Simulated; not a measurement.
Reaction (formal exchange of groups at a B–N bond): `BN(C)[SiH2]F` + `NC=[Se]` → `BC(N)=[Se]` + `CN[SiH2]F`

Calculated with an electronic-structure code (gas phase, PBE0-D4/def2-TZVP geometries, no zero-point term in ΔE). CBS: MP2 limit from def2 TZ/QZ plus the TZ coupled-cluster correction, frozen cores. Functionals use def2-TZVPP. B3LYP here is the variant with VWN-RPA as its local correlation; programs differ in this. For Se outer-core shells are correlated without core-valence functions, which leaves a few kJ/mol of doubt a bond. Scalar relativity is left out up to krypton. Each species was taken in one conformer, which may not be the lowest. Close contacts that the SMILES don't draw, and that count in the energies: Se···B 2.27 Å in `BC(N)=[Se]`.

Q: Is it downhill or uphill in electronic energy at CCSD(T)/CBS, and by how much? (Best estimate.)

A: the program gave: Uphill: ΔE = +79.0 kJ/mol.

Q: What do these levels give: ωB97X-V, B2PLYP, B3LYP, SCS-MP2/def2-TZVPP, SCS-MP2/def2-QZVPP, CCSD/CBS(def2)? (Best estimate.)

A: the program gave: ωB97X-V 77.8, B2PLYP 79.8, B3LYP 78.0, SCS-MP2/def2-TZVPP 83.6, SCS-MP2/def2-QZVPP 83.6, CCSD/CBS(def2) 81.3 kJ/mol.

Largest T1 diagnostic among the species: 0.018.

From PBE to PBE0 (25 % exact exchange), in def2-TZVPP and without D4, ΔE moves by +4.7 kJ/mol. In def2-TZVPP, CCSD(T) changes the Hartree–Fock value by −19.9 kJ/mol (the triples alone add −2.4 kJ/mol) and MP2 changes it by −22.8 kJ/mol.

Wall times of runs on species here (6 to 12 atoms): PBE0-D4/def2-TZVPP single point (4 runs), 2.2 to 3.2 s each on 2 to 4 threads; PBE0-D4/def2-TZVP vibrational analysis (3 runs), 59 s to 3.2 min each on 2 threads. They ran on various AMD EPYC, Arm Neoverse and Intel Xeon processors. The hosts were shared with other jobs. The program was a development build.
